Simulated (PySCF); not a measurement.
33S chemical shifts

- σ from GIAO-PBE0/pcSseg-1
- structure optimised with GFN2-xTB
- code: PySCF
- isolated molecule, non-relativistic Hamiltonian, averaged over atoms made equivalent by symmetry, fast rotation or ring inversion, one computed conformer

Shieldings were converted by a linear fit to measured shifts: 33S (scatter 33.3 ppm rms vs sulfate, solution or neat liquid). Occasional misses reach two or three times the rms, and more in compound classes unlike the fitted ones.

Question: Give the 33S shifts of `CCSCCCF`, `CCS[C@@H](C)OC`, `CC(C)(C)c1pc(F)cs1`, `O=S1(=O)C=CC=C1`.

Answer: 
| compound | environment | δ (ppm) |
| --- | --- | --- |
| CCSCCCF | sulfide sulfur | -295 |
| CCS[C@@H](C)OC | sulfide sulfur | -289 |
| CC(C)(C)c1pc(F)cs1 | aromatic ring sulfur | -64 |
| O=S1(=O)C=CC=C1 | sulfone sulfur | 6 |

Question: Order these by 33S shift, lowest first.
A. COC(C)(C)CS
B. CCSCCCF
C. O=C1[SiH2]O[SiH2][C@H]1S(=O)(=O)O
D. COC(=O)c1scpc1C

Answer: A (-450 ppm, thiol sulfur), B (-295 ppm, sulfide sulfur), C (-24 ppm, sulfonyl sulfur), D (29 ppm, aromatic ring sulfur).

Time and hardware: 8 timed runs behind this (PBE0/pcSseg-1 NMR shielding; inputs of 11 to 20 atoms) took 17 s to 1.7 min of wall time each (median 34 s), on one thread of various Arm Neoverse and Intel Xeon processors (where recorded). Some hosts were shared, so the times are rough.
